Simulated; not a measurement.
Harmonic frequencies (cm⁻¹) at PBE0-D4/def2-TZVP from the program: 71, 98, 100, 110, 110, 120, 153, 163, 164, 214, 390, 419, 519, 568, 583, 593, 640, 646, 707, 741, 743, 1198, 1213, 1214, 1217, 1441, 1441, 1442, 1451, 1451, 1454, 2712, 2725, 3020, 3022, 3023, 3093, 3094, 3095, 3102, 3106, 3107.

Each molecule was computed in one conformer, which needn't be the lowest.

(1) Which molecule is it?
A. `C[NH+](C)[InH3-]`
B. `[CH3][Al-]([CH3])([CH3])[SH2+]`
C. `C[B-]([PH3+])(Cl)Cl`
D. `F[B-](F)(F)[NH2+][SiH3]`

## Answers

(1) B.

Wall-clock times of runs on species here: PBE0-D4/def2-TZVP vibrational analysis (4 runs), 2.6 to 5.7 min each. They ran on 4 threads of Arm Neoverse V1 or Arm Neoverse V2 (where recorded). Some shared hosts; development build.
